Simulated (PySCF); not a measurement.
# Excitation energy of Po²⁺ by level of theory

Po²⁺ [Xe] 4f14 5d10 6s2 6p2 (3P) → Po²⁺ [Xe] 4f14 5d10 6s1 6p3 (5S), as a difference of total energies. Calculation: PySCF 2.14, in aug-cc-pwCVTZ-DK3 with one added diffuse shell each of s, d, f type (12s10p9d6f1g, 138 functions); scalar relativity by spin-free X2C-1e. The calculations carry no spin-orbit coupling.

```
method  excitation energy (cm⁻¹)
   UHF                     63578
 TPSSh                     81527
revPBE                     83437
```

Spin-orbit coupling is strong in these open shells (close to jj coupling). The scalar numbers leave it out and a first-order estimate fails, so it can dominate the gap to the real levels.
